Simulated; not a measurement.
A set of 12 reactions (ligand exchange), with CCSD(T)/CBS values in kJ/mol:

```json
{"reaction": "`O[SiH2][SiH2]F` + `[SiH3]P` → `F[SiH2]P[SiH3]` + `O[SiH3]`", "ΔE": "-43.2"}
{"reaction": "`[SiH3][O][Al]([Cl])[Br]` + `CCB(O)O` → `CCB(O)O[SiH3]` + `[OH][Al]([Cl])[Br]`", "ΔE": "19.7"}
{"reaction": "`CSS[SiH2][SiH3]` + `FC1NCO1` → `FC1OCN1[SiH3]` + `CSS[SiH3]`", "ΔE": "-44.1"}
{"reaction": "`[CH3][Mg][Cl]` + HCl → `[Cl][Mg][Cl]` + CH₄", "ΔE": "-208.4"}
{"reaction": "`F[SiH](Cl)Cl` + `BCS` → `BCS[SiH](F)Cl` + HCl", "ΔE": "7.0"}
{"reaction": "`[GeH3][SiH]1BO1` + `O[SiH](Cl)Cl` → `Cl[SiH](Cl)[O][GeH3]` + `B1O[SiH2]1`", "ΔE": "-22.0"}
{"reaction": "`[SiH3]CC(Cl)Cl` + `C=C(N)Br` → `C=C(Br)N[SiH3]` + `CC(Cl)Cl`", "ΔE": "-61.1"}
{"reaction": "`O[SiH2]C[SiH2]O` + `O[Si](F)(Cl)Cl` → `O[SiH2]O[Si](F)(Cl)Cl` + `C[SiH2]O`", "ΔE": "-108.3"}
{"reaction": "`CN(C)B[SiH3]` + `O[SiH2][SiH2]O` → `O[SiH2][SiH2]O[SiH3]` + `BN(C)C`", "ΔE": "-119.3"}
{"reaction": "`F[SiH2]N([SiH3])[SiH3]` + CH₃NH₂ → `CN[SiH2]F` + `[SiH3]N[SiH3]`", "ΔE": "6.6"}
{"reaction": "`N[SiH](F)[CH2][AlH2]` + CH₃SH → `CS[SiH](N)F` + `[CH3][AlH2]`", "ΔE": "-21.3"}
{"reaction": "`F[SiH2]OC[SiH3]` + `O[SiH2]S` → `O[SiH2]S[SiH3]` + `CO[SiH2]F`", "ΔE": "-80.7"}
```

Isolated molecules relaxed with PBE0-D4/def2-TZVP; ΔE leaves out vibrations. CCSD(T)/CBS adds triple-zeta CCSD(T) − MP2 to the extrapolated MP2 energy (def2 sets, frozen cores). This one scheme is used for every species. DFT in def2-TZVPP. B3LYP here is the variant with VWN-RPA as its local correlation; programs differ in this. For Br, Ge, Mg outer-core shells are correlated without core-valence functions, which leaves a few kJ/mol of doubt a bond. Scalar relativity is left out up to krypton. One conformer a species, not always the lowest. Close contacts that the SMILES don't draw, and that count in the energies: S···B 2.11 Å in `BCS[SiH](F)Cl`; Al···F 2.03 Å in `N[SiH](F)[CH2][AlH2]`.

Give the mean, mean absolute and largest difference (level minus CCSD(T)/CBS, kJ/mol) for: PBE-D4, r2SCAN-D4, ωB97X-V, B2PLYP, r2SCAN, B3LYP, SCS-MP2/def2-TZVPP, CCSD(T)/def2-TZVPP, HF/def2-QZVPP, MP2/def2-QZVPP, SCS-MP2/def2-QZVPP, HF/CBS(def2), MP2/CBS(def2), CCSD/CBS(def2). (Estimate.)

The program gave:
```
             level  mean  mean absolute  largest
            PBE-D4   6.3           10.5     23.0
         r2SCAN-D4   0.8            3.6     -8.3
           ωB97X-V   1.0            3.0      8.6
            B2PLYP  -1.3            4.5     11.1
            r2SCAN   1.0            3.6     -8.5
             B3LYP   0.8            6.2     20.1
SCS-MP2/def2-TZVPP  -3.8            5.0    -14.0
CCSD(T)/def2-TZVPP   0.7            1.6     -3.8
     HF/def2-QZVPP  -7.9           20.5     59.5
    MP2/def2-QZVPP  -4.2            4.2     -8.6
SCS-MP2/def2-QZVPP  -4.5            5.8    -12.9
      HF/CBS(def2)  -8.0           20.6     59.7
     MP2/CBS(def2)  -4.2            4.2     -8.6
    CCSD/CBS(def2)  -0.5            3.0     10.9
```

The largest T1 diagnostic in the set is 0.017, for `B1O[SiH2]1` (customary mark 0.02).

CCSD(T)/CBS is a level of theory with its own doubt, and the functionals carry their triple-zeta basis error, so these figures describe this set and don't rank the functionals.

Wall-clock times of runs on species here (2 to 15 atoms): PBE-D4/def2-TZVPP single point (47 runs), 0.25 to 23 s each on 2 to 4 threads, plus one NVIDIA H100 GPU for 3 of the runs; r2SCAN-D4/def2-TZVPP single point (47 runs), 0.6 to 30 s each on 2 to 4 threads, plus one NVIDIA H100 GPU for 3 of the runs; wB97X-V/def2-TZVPP single point (47 runs), 0.6 to 54 s each on 2 to 4 threads, plus one NVIDIA H100 GPU for 3 of the runs; MP2/def2-QZVPP single point (36 runs), 4.3 to 55 s each on 2 to 4 threads, plus one NVIDIA H100 GPU for 3 of the runs; PBE0-D4/def2-TZVP relaxation (47 runs), 0.65 s to 3.7 min each on 2 to 4 threads, plus one NVIDIA H100 GPU for 3 of the runs; PBE0-D4/def2-TZVP vibrational analysis (33 runs), 1.5 s to 5 min each on 2 to 4 threads. They ran on various AMD EPYC, Arm Neoverse and Intel Xeon processors (where recorded). Some hosts and some GPUs were shared, and the program was a development build.
